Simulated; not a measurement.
Born–Oppenheimer molecular dynamics of BFH5NOS (10 atoms, charge 0, multiplicity 1). It starts at the highest image of a converged band, a first-order saddle point between two minima.

Theory: RKS PBE/6-31G*.

```yaml
ensemble: NVE (velocity Verlet)
time_step: 0.5 fs
steps_asked: 200
starting_velocities_drawn_for: 300 K
seed: 11993
```

Frames 5 fs apart, positions in Å, forces in eV/Å.

Velocities at 15.0 fs (Å/ps):

```
B -0.24 -1.90 6.85
N -0.23 -1.54 -4.01
H -6.64 -1.86 -3.14
H 8.17 1.01 10.98
F -2.11 4.74 1.18
O -1.94 -6.67 -3.60
H -4.94 -4.11 4.09
S 2.24 0.77 0.21
H -4.84 10.31 11.83
H 13.63 28.59 -13.57
```

```xyz
10
Properties=species:S:1:pos:R:3:forces:R:3 time_fs=15.0 energy_less_start_eV=0.089 T=214
B -0.056 -0.027 0.187 -0.91 -1.61 0.02
N -0.050 0.043 1.693 0.48 -0.84 0.60
H -0.778 -0.470 2.200 -0.18 0.14 -0.13
H 0.857 -0.355 2.001 -0.30 0.31 0.03
F 1.189 -0.198 -0.282 0.20 0.23 -0.60
O -1.118 -0.599 -0.544 -0.29 1.24 0.45
H -2.024 -0.277 -0.264 1.15 -0.39 -0.17
S -0.168 2.533 0.432 -0.61 0.84 -0.51
H -1.541 2.760 0.528 0.77 -0.24 0.11
H -0.053 1.554 1.515 -0.30 0.33 0.19
10
Properties=species:S:1:pos:R:3:forces:R:3 time_fs=20.0 energy_less_start_eV=0.003 T=298
B -0.067 -0.057 0.218 -0.43 -2.02 -0.73
N -0.048 0.026 1.681 -0.71 -0.60 0.67
H -0.810 -0.454 2.162 -0.08 0.01 0.12
H 0.837 -0.311 2.045 0.35 -0.11 0.19
F 1.180 -0.172 -0.281 0.06 0.27 -0.60
O -1.125 -0.623 -0.558 2.20 0.85 0.27
H -1.973 -0.327 -0.249 -1.23 0.29 0.47
S -0.160 2.542 0.430 0.22 1.51 -1.41
H -1.476 2.783 0.602 -0.24 -0.01 0.19
H -0.022 1.718 1.499 -0.14 -0.20 0.83
10
Properties=species:S:1:pos:R:3:forces:R:3 time_fs=25.0 energy_less_start_eV=-0.177 T=472
B -0.086 -0.130 0.235 1.03 -1.11 -0.40
N -0.054 -0.002 1.682 -0.50 -0.77 0.87
H -0.855 -0.432 2.152 0.24 -0.04 0.32
H 0.846 -0.271 2.116 -0.57 0.04 -0.24
F 1.171 -0.144 -0.286 -0.30 0.07 -0.44
O -1.113 -0.631 -0.565 -0.76 1.08 0.83
H -2.008 -0.373 -0.192 1.01 -0.43 -0.42
S -0.150 2.560 0.419 -0.07 0.77 0.11
H -1.447 2.803 0.717 -0.20 0.19 -0.10
H -0.023 1.865 1.626 0.13 0.21 -0.53
10
Properties=species:S:1:pos:R:3:forces:R:3 time_fs=30.0 energy_less_start_eV=-0.323 T=613
B -0.084 -0.227 0.245 1.57 0.02 0.79
N -0.073 -0.043 1.694 -1.23 -0.68 -0.32
H -0.862 -0.422 2.214 -0.01 -0.09 0.22
H 0.796 -0.240 2.161 0.56 -0.14 0.20
F 1.159 -0.115 -0.297 -0.27 -0.21 -0.29
O -1.102 -0.625 -0.564 0.36 0.04 -0.56
H -1.961 -0.480 -0.169 -0.86 0.00 0.40
S -0.141 2.585 0.408 -1.17 1.03 0.52
H -1.454 2.862 0.802 0.70 0.06 -0.55
H 0.006 2.044 1.663 0.35 -0.04 -0.41
10
Properties=species:S:1:pos:R:3:forces:R:3 time_fs=35.0 energy_less_start_eV=-0.438 T=724
B -0.051 -0.325 0.270 0.08 0.72 0.64
N -0.107 -0.096 1.706 0.53 -1.04 0.62
H -0.860 -0.430 2.316 0.02 -0.04 -0.39
H 0.793 -0.221 2.211 -0.54 0.17 -0.46
F 1.144 -0.088 -0.312 0.13 -0.44 -0.05
O -1.094 -0.617 -0.566 -0.81 -0.15 0.17
H -1.974 -0.602 -0.115 0.69 -0.08 -0.22
S -0.138 2.617 0.399 0.56 0.80 -1.00
H -1.360 2.949 0.782 -0.99 0.40 0.12
H 0.118 2.207 1.637 0.32 -0.33 0.58
10
Properties=species:S:1:pos:R:3:forces:R:3 time_fs=40.0 energy_less_start_eV=-0.399 T=687
B -0.016 -0.406 0.306 -1.34 1.30 -0.73
N -0.136 -0.166 1.723 0.43 -0.73 -0.44
H -0.873 -0.458 2.350 -0.38 -0.26 -0.14
H 0.746 -0.176 2.205 0.61 0.07 0.45
F 1.130 -0.067 -0.327 0.25 -0.61 0.44
O -1.091 -0.612 -0.567 0.49 -0.45 0.68
H -1.919 -0.751 -0.068 0.03 -0.02 -0.05
S -0.134 2.656 0.386 -0.29 0.61 0.63
H -1.395 3.102 0.765 0.73 -0.22 0.03
H 0.281 2.315 1.678 -0.52 0.29 -0.87
10
Properties=species:S:1:pos:R:3:forces:R:3 time_fs=45.0 energy_less_start_eV=-0.376 T=665
B -0.007 -0.459 0.328 -0.94 1.86 -1.36
N -0.154 -0.249 1.738 1.26 -0.60 0.30
H -0.939 -0.532 2.333 0.35 -0.01 -0.29
H 0.741 -0.115 2.249 -0.85 -0.20 -0.11
F 1.119 -0.054 -0.337 0.01 -0.74 0.89
O -1.083 -0.613 -0.559 0.45 -0.81 0.84
H -1.858 -0.893 -0.038 -0.23 0.03 -0.15
S -0.131 2.699 0.375 -0.17 0.49 -1.27
H -1.320 3.224 0.766 0.10 0.02 0.31
H 0.353 2.470 1.588 0.01 -0.04 0.85
10
Properties=species:S:1:pos:R:3:forces:R:3 time_fs=50.0 energy_less_start_eV=-0.485 T=770
B -0.018 -0.471 0.323 0.20 1.91 -0.13
N -0.154 -0.343 1.752 0.32 -0.63 -1.26
H -0.968 -0.622 2.274 -0.29 -0.11 0.23
H 0.634 -0.086 2.313 0.54 0.02 0.48
F 1.108 -0.050 -0.335 -0.02 -0.58 0.87
O -1.069 -0.627 -0.539 -1.05 -1.35 0.37
H -1.831 -1.033 -0.050 0.35 0.41 -0.49
S -0.129 2.745 0.356 0.40 0.07 0.16
H -1.225 3.357 0.836 -0.31 0.24 0.13
H 0.405 2.631 1.617 -0.13 0.03 -0.36
10
Properties=species:S:1:pos:R:3:forces:R:3 time_fs=55.0 energy_less_start_eV=-0.533 T=816
B -0.026 -0.443 0.315 0.34 0.99 1.04
N -0.146 -0.446 1.753 0.32 -0.19 0.30
H -1.014 -0.721 2.230 0.41 0.20 -0.29
H 0.559 -0.084 2.420 -0.38 -0.41 -0.70
F 1.098 -0.052 -0.323 0.39 -0.07 0.45
O -1.066 -0.658 -0.517 -0.21 -0.41 -1.26
H -1.804 -1.114 -0.121 -0.87 -0.33 0.49
S -0.125 2.793 0.339 -0.70 0.84 1.20
H -1.175 3.524 0.921 0.59 -0.45 -0.70
H 0.439 2.789 1.597 0.09 -0.17 -0.53
10
Properties=species:S:1:pos:R:3:forces:R:3 time_fs=60.0 energy_less_start_eV=-0.571 T=853
B -0.030 -0.393 0.328 -0.85 -0.59 0.73
N -0.133 -0.554 1.752 0.08 -0.12 -0.79
H -1.023 -0.794 2.153 -0.49 -0.06 0.17
H 0.467 -0.137 2.436 0.69 0.24 0.30
F 1.092 -0.056 -0.306 0.75 0.46 0.09
O -1.072 -0.699 -0.508 -1.17 -0.80 -0.40
H -1.853 -1.200 -0.144 0.99 0.74 -0.09
S -0.125 2.846 0.328 0.21 -0.32 -0.68
H -1.043 3.626 0.877 -0.90 0.61 0.09
H 0.513 2.914 1.493 0.69 -0.16 0.57
10
Properties=species:S:1:pos:R:3:forces:R:3 time_fs=65.0 energy_less_start_eV=-0.542 T=825
B -0.050 -0.356 0.354 -0.76 -1.65 -0.89
N -0.119 -0.661 1.745 -0.28 0.53 0.66
H -1.070 -0.859 2.092 0.60 0.21 0.10
H 0.464 -0.183 2.450 -0.27 -0.35 -0.42
F 1.095 -0.054 -0.286 0.13 0.62 0.33
O -1.086 -0.747 -0.509 1.55 1.08 -0.58
H -1.821 -1.204 -0.125 -0.99 -0.50 0.80
S -0.124 2.898 0.315 0.17 0.48 0.98
H -1.040 3.810 0.819 0.45 -0.41 -0.18
H 0.696 3.001 1.450 -0.60 -0.01 -0.81
10
Properties=species:S:1:pos:R:3:forces:R:3 time_fs=70.0 energy_less_start_eV=-0.493 T=778
B -0.084 -0.354 0.363 0.66 -1.95 -1.18
N -0.108 -0.762 1.742 -0.11 0.62 -0.62
H -1.050 -0.894 2.075 -0.43 -0.10 0.57
H 0.451 -0.270 2.422 0.36 0.16 0.33
F 1.099 -0.045 -0.262 -0.79 0.53 0.64
O -1.090 -0.785 -0.513 -0.58 0.16 0.87
H -1.844 -1.217 -0.013 0.87 0.59 -0.60
S -0.122 2.953 0.307 -0.54 -0.16 -0.66
H -0.974 3.933 0.739 0.33 -0.13 0.16
H 0.786 3.088 1.279 0.22 0.29 0.49
```

Of the whole run (100 fs, mean temperature of the second half 849 K): The conserved energy stayed within 0.13 meV per atom of its start (net change 0.064 meV per atom), so the integration is sound. The kinetic energy rose, since the run started high on the potential surface and went downhill. It ends in pieces (BFH3NO + H2S), so much of that is their flight and rotation, not heat. A run of 0.1 ps of so small a system gives no equilibrium averages. The orbitals stay closed-shell, which can raise the energy where a bond breaks towards radicals; this wasn't checked here.

Run time: 4.8 min on 2 threads of Arm Neoverse V2, with other jobs on the host, peak memory 0.13 GiB.
